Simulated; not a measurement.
Born–Oppenheimer molecular dynamics of ClH5OSn (8 atoms, charge 0, multiplicity 1). It starts at the highest image of a converged band. Of that band: The profile has 2 maxima (images 3, 7) with wells between them (image 4): this band takes more than one step, which may be the mechanism or a detour left from its start path. A vibrational analysis at the climbing image gives one clearly imaginary mode, 302i cm⁻¹: a first-order saddle point.

These are results of RKS PBE0-D4/def2-SVP, not measurements.

| Quantity | Value |
| --- | --- |
| ensemble | NVE (velocity Verlet) |
| time step | 0.5 fs |
| steps asked | 200 |
| starting velocities drawn for | 300 K |
| seed | 6658 |

Frames 1 fs apart, positions in Å.

Velocities at 35.0 fs (Å/ps):

```
Sn 0.21 0.88 0.87
Cl 0.66 -2.81 0.86
H -2.75 -21.43 -2.48
H -16.23 3.95 -0.27
H -4.18 20.71 -25.12
H 10.70 -16.40 -5.66
O -2.07 0.14 -6.06
H -2.35 6.22 -2.44
```

```xyz
8
Properties=species:S:1:pos:R:3 time_fs=35.0 energy_less_start_eV=0.053 T=232
Sn -0.450 0.745 -0.513
Cl 0.796 -2.246 -0.701
H -1.654 -0.094 -1.422
H -1.165 2.118 0.239
H 0.944 1.196 -1.415
H 0.461 -1.528 0.456
O 0.148 -0.380 1.181
H 0.960 -0.076 1.609
8
Properties=species:S:1:pos:R:3 time_fs=36.0 energy_less_start_eV=0.061 T=221
Sn -0.450 0.746 -0.513
Cl 0.797 -2.249 -0.701
H -1.655 -0.115 -1.423
H -1.181 2.121 0.239
H 0.939 1.216 -1.439
H 0.472 -1.544 0.451
O 0.146 -0.379 1.174
H 0.957 -0.070 1.606
8
Properties=species:S:1:pos:R:3 time_fs=37.0 energy_less_start_eV=0.071 T=209
Sn -0.450 0.747 -0.512
Cl 0.797 -2.252 -0.700
H -1.653 -0.135 -1.419
H -1.196 2.123 0.239
H 0.932 1.234 -1.460
H 0.484 -1.557 0.445
O 0.144 -0.379 1.168
H 0.953 -0.062 1.602
8
Properties=species:S:1:pos:R:3 time_fs=38.0 energy_less_start_eV=0.074 T=204
Sn -0.449 0.748 -0.511
Cl 0.798 -2.255 -0.699
H -1.645 -0.153 -1.411
H -1.208 2.123 0.238
H 0.921 1.251 -1.478
H 0.496 -1.568 0.441
O 0.141 -0.378 1.161
H 0.946 -0.054 1.597
8
Properties=species:S:1:pos:R:3 time_fs=39.0 energy_less_start_eV=0.071 T=210
Sn -0.449 0.749 -0.510
Cl 0.799 -2.258 -0.699
H -1.634 -0.169 -1.399
H -1.219 2.121 0.238
H 0.908 1.264 -1.491
H 0.507 -1.575 0.438
O 0.139 -0.377 1.155
H 0.936 -0.045 1.590
8
Properties=species:S:1:pos:R:3 time_fs=40.0 energy_less_start_eV=0.060 T=223
Sn -0.449 0.750 -0.509
Cl 0.800 -2.261 -0.698
H -1.618 -0.183 -1.383
H -1.228 2.116 0.236
H 0.891 1.276 -1.500
H 0.518 -1.580 0.437
O 0.136 -0.375 1.148
H 0.926 -0.036 1.584
8
Properties=species:S:1:pos:R:3 time_fs=41.0 energy_less_start_eV=0.045 T=242
Sn -0.449 0.750 -0.508
Cl 0.801 -2.265 -0.698
H -1.599 -0.195 -1.364
H -1.235 2.109 0.234
H 0.871 1.285 -1.505
H 0.527 -1.582 0.438
O 0.133 -0.373 1.141
H 0.916 -0.025 1.578
8
Properties=species:S:1:pos:R:3 time_fs=42.0 energy_less_start_eV=0.033 T=257
Sn -0.449 0.751 -0.507
Cl 0.802 -2.269 -0.698
H -1.579 -0.207 -1.342
H -1.240 2.100 0.232
H 0.849 1.291 -1.507
H 0.535 -1.580 0.440
O 0.130 -0.371 1.134
H 0.907 -0.012 1.574
8
Properties=species:S:1:pos:R:3 time_fs=43.0 energy_less_start_eV=0.028 T=264
Sn -0.448 0.752 -0.507
Cl 0.803 -2.273 -0.699
H -1.558 -0.219 -1.320
H -1.243 2.090 0.230
H 0.828 1.296 -1.505
H 0.542 -1.576 0.443
O 0.127 -0.368 1.127
H 0.899 0.002 1.571
8
Properties=species:S:1:pos:R:3 time_fs=44.0 energy_less_start_eV=0.033 T=257
Sn -0.448 0.753 -0.506
Cl 0.804 -2.277 -0.699
H -1.539 -0.232 -1.297
H -1.245 2.079 0.228
H 0.807 1.300 -1.501
H 0.548 -1.569 0.446
O 0.124 -0.366 1.120
H 0.891 0.016 1.569
8
Properties=species:S:1:pos:R:3 time_fs=45.0 energy_less_start_eV=0.045 T=242
Sn -0.448 0.754 -0.505
Cl 0.805 -2.282 -0.699
H -1.522 -0.247 -1.277
H -1.247 2.069 0.228
H 0.790 1.304 -1.497
H 0.553 -1.562 0.448
O 0.121 -0.363 1.113
H 0.882 0.030 1.569
8
Properties=species:S:1:pos:R:3 time_fs=46.0 energy_less_start_eV=0.056 T=228
Sn -0.448 0.755 -0.504
Cl 0.806 -2.286 -0.700
H -1.510 -0.266 -1.258
H -1.249 2.060 0.228
H 0.777 1.307 -1.493
H 0.557 -1.552 0.447
O 0.118 -0.359 1.106
H 0.871 0.043 1.569
```

Of the whole run (100 fs, mean temperature of the second half 249 K): The conserved energy stayed within 0.045 meV per atom of its start (net change 0.018 meV per atom), so the integration is sound. A run of 0.1 ps of so small a system gives no equilibrium averages. The orbitals stay closed-shell, which can raise the energy where a bond breaks towards radicals; this wasn't checked here.

Time of the run: 6.2 min on 2 threads of Arm Neoverse V1, with other jobs on the host, peak memory 0.17 GiB.
